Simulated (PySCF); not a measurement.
**Two-component Hartree-Fock for Ra⁶⁹⁺ (radium, charge +69)**

Start: [Ar] 3d1; 3d5/2 filled at m_j = +5/2. Calculated with PySCF 2.14 in an uncontracted even-tempered set (15 s from 25 bohr⁻², ratio 2.8; 13 p from 32 bohr⁻², ratio 2.8; 8 d from 32 bohr⁻², ratio 2.8; 3 f from 98 bohr⁻², ratio 3): generalised Hartree-Fock with the X2C-1e Hamiltonian and a Gaussian nucleus; one run each with spin-orbit coupling (SO) screened by Boettger's factors, then bare. This is a chosen level, not necessarily the ground level.

| spinor shell | electrons | ε, screened SO (eV) | ε, bare SO (eV) | weight of nominal j (bare SO) | rms radius, bare SO (bohr) |
| --- | --- | --- | --- | --- | --- |
| 1s1/2 | 2 | -110147.1 | -110144.5 | 1.000 | 0.0163 |
| 2s1/2 | 2 | -24851.4 | -24850.8 | 1.000 | 0.0655 |
| 2p1/2 | 2 | -24151.0 | -24220.1 | 1.000 | 0.0548 |
| 2p3/2 | 4 | -21030.4 | -21012.5 | 1.000 | 0.0638 |
| 3s1/2 | 2 | -9672.2 | -9672.0 | 1.000 | 0.161 |
| 3p1/2 | 2 | -9387.6 | -9405.2 | 1.000 | 0.152 |
| 3p3/2 | 4 | -8574.5 | -8569.7 | 1.000 | 0.168 |
| 3d5/2 | 1 | -8084.5 | -8075.9 | 1.000 | 0.146 |

```tsv
quantity	screened SO	bare SO
E (hartree)	-19534.32321	-19537.15748
M_J	5/2	5/2
⟨J²⟩	8.750	8.750
⟨L²⟩	6.127	6.133
⟨S²⟩	0.877	0.883
```

Each row is a mean over spinors that exchange with the open shell spreads, by up to 33.280 eV (3p3/2).

Breit and QED terms are absent; they matter most for the inner s and p1/2 levels.

Densities and radii are taken from the X2C orbitals without a picture-change correction, which distorts them close to the nucleus.
